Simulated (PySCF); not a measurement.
Order these species by their calculated properties.

Each SMILES stands for a single optimised conformer of the isolated species, non-relativistic unless stated; the electronic structure was computed with PySCF and density fitting.

The conformers computed, where there is a choice (atom-mapped SMILES and torsion angles):
- `[OH:1][C:2]([OH:3])[CH2:4][O:5][SiH3:6]`: O1–C2–C4–O5 -24°, C2–C4–O5–Si6 -170°, H–O1–C2–O3 159°, H–O3–C2–O1 17°
- `[CH:1]#[C:2][Si@H:3]([NH:4][CH3:5])[SiH:6][O:7][CH3:8]`: C2–Si3–N4–C5 174°, C2–Si3–Si6–O7 -64°, Si3–Si6–O7–C8 175°
- `[CH2:1]=[CH:2][SiH:3][S:4][CH3:5]`: C1–C2–Si3–S4 -157°, C2–Si3–S4–C5 -167°
- `[CH3:1][C:2]([O-:3])[CH2:4][C:5]#[N:6]`: C1–C2–C4–C5 -69°
- `[CH2:1]=[C:2][O:3][C:4](=[CH2:5])[N:6]([SiH3:7])[SiH3:8]`: C1–C2–O3–C4 -58°, C2–O3–C4–C5 -2°, O3–C4–N6–Si7 176°

Question: Rank by smallest rotational constant, lowest first (GFN2-xTB).
A. `[SiH](SC)C=C` [radical]
B. `O[C](O)CO[SiH3]` [radical]
C. `C[C]([O-])CC#N` [radical]
D. `[SiH](OC)[Si@@H](NC)C#C` [radical]

Answer: D (0.627 GHz), B (1.142 GHz), A (1.248 GHz), C (2.364 GHz).

Give the two extremes of that set in cm⁻¹.

`C#C[Si@H](NC)[SiH]OC` [doublet state]: 0.0209 cm⁻¹; `C[C]([O-])CC#N` [charge -1 and doublet state]: 0.0789 cm⁻¹.

Question: Rank by isotropic g value, highest first (unrestricted B3LYP/pcH-1, mean-field spin–orbit at GFN2-xTB geometries).
A. `C=C(O[C]=C)N([SiH3])[SiH3]` [radical]
B. `C[C]([O-])CC#N` [radical]
C. `O[C](O)CO[SiH3]` [radical]
D. `C=C[SiH]SC` [radical]

Answer: D (2.00504), B (2.00377), C (2.00317), A (2.00229).

Timing: 5 timed runs behind this (inputs of 11 to 18 atoms) needed 32 s to 2.6 min of wall time each (median 69 s), on one thread of various Arm Neoverse processors. The hosts were shared, so the times are rough.
